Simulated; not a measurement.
`N[SiH]([SiH3])[SeH]` + `ClC[TeH]` → `[SiH3][Te]CCl` + `N[SiH2][SeH]`  (cleavage of the Si–Si bond)

Gas-phase electronic energies from the program, PBE0-D4/def2-TZVP geometries. CCSD(T)/CBS adds triple-zeta CCSD(T) − MP2 to the extrapolated MP2 energy (def2 sets, frozen cores). DFT in def2-TZVPP. B3LYP here is the variant with VWN-RPA as its local correlation; programs differ in this. HSE06 is defined as in plane-wave codes. Elements past krypton have def2 core potentials. For Se, Te outer-core shells are correlated without core-valence functions, which leaves a few kJ/mol of doubt a bond. Scalar relativity is left out up to krypton. One conformer a species, not always the lowest.

`N[SiH]([SiH3])[SeH]`:

```xyz
11

N    -0.362    1.721    0.560
Si   -0.097    0.387   -0.477
Si    0.880   -1.331    0.775
Se   -2.153   -0.247   -1.267
H     0.235    1.904    1.349
H    -0.852    2.544    0.248
H     0.710    0.653   -1.705
H     1.224   -2.459   -0.131
H    -0.075   -1.809    1.809
H     2.126   -0.877    1.458
H    -1.636   -0.487   -2.620
```

`ClC[TeH]`:

```xyz
6

Cl    0.500   -2.023   -0.437
C     0.038   -0.468    0.260
Te    0.078    1.033   -1.285
H    -0.968   -0.557    0.661
H     0.751   -0.215    1.039
H    -0.400    2.230   -0.238
```

`[SiH3][Te]CCl`:

```xyz
9

Si    0.629    1.532    0.547
Te    1.168   -0.343   -1.001
C    -0.621   -1.444   -0.494
Cl   -0.697   -2.947   -1.416
H     1.744    2.502    0.413
H    -0.657    2.180    0.177
H     0.532    1.058    1.952
H    -1.494   -0.847   -0.742
H    -0.604   -1.692    0.563
```

`N[SiH2][SeH]`:

Z-matrix (Å, degrees):
```
Si
Se 1 2.293
N 1 1.711 2 117.9
H 1 1.482 2 101.7 3 -119.9
H 1 1.482 2 109.2 3 121.1
H 2 1.469 1 93.5 3 -67.4
H 3 1.008 1 119.2 2 85.2
H 3 1.008 1 120.2 2 -57.6
```

(1) Is it downhill or uphill in electronic energy at CCSD(T)/CBS, and by how much? (An estimate is asked.)

(2) What do these levels give: LDA (SPW92), BLYP-D4, B97M-V, PBE0-D4, r2SCAN0-D4, HSE06-D4, B3LYP, BHLYP, HF/def2-TZVPP, CCSD(T)/def2-TZVPP, SCS-MP2/def2-QZVPP, CCSD/CBS(def2)? (An estimate is asked.)

Largest T1 diagnostic among the species: 0.011.

Results:

(1) Computed: Downhill: ΔE = -15.4 kcal/mol.

(2) The program gave: LDA (SPW92) -12.5, BLYP-D4 -13.5, B97M-V -12.1, PBE0-D4 -13.8, r2SCAN0-D4 -15.0, HSE06-D4 -13.9, B3LYP -14.6, BHLYP -15.2, HF/def2-TZVPP -16.2, CCSD(T)/def2-TZVPP -14.3, SCS-MP2/def2-QZVPP -17.0, CCSD/CBS(def2) -15.3 kcal/mol.

At CCSD(T), def2-SVP lies +1.1 kcal/mol from the extrapolated value and def2-TZVPP +1.1 kcal/mol. From BLYP to BHLYP (50 % exact exchange), in def2-TZVPP and without D4, ΔE moves by −1.0 kcal/mol.

Wall-clock times of runs on species here (6 to 11 atoms): BLYP-D4/def2-TZVPP single point (4 runs), 1.9 to 2.8 s each; CCSD(T)/def2-SVP single point (4 runs), 2.2 to 10 s each; r2SCAN0-D4/def2-TZVPP single point (4 runs), 4.7 to 7.5 s each; MP2/def2-QZVPP single point (4 runs), 12 to 23 s each; PBE0-D4/def2-TZVP relaxation (4 runs), 20 to 92 s each; PBE0-D4/def2-TZVP vibrational analysis (4 runs), 71 s to 3.9 min each. They ran on 2 to 4 threads of Arm Neoverse V1 or Intel Xeon Platinum 8488C (where recorded). Some hosts were shared, so the times are rough. The program was a development build.
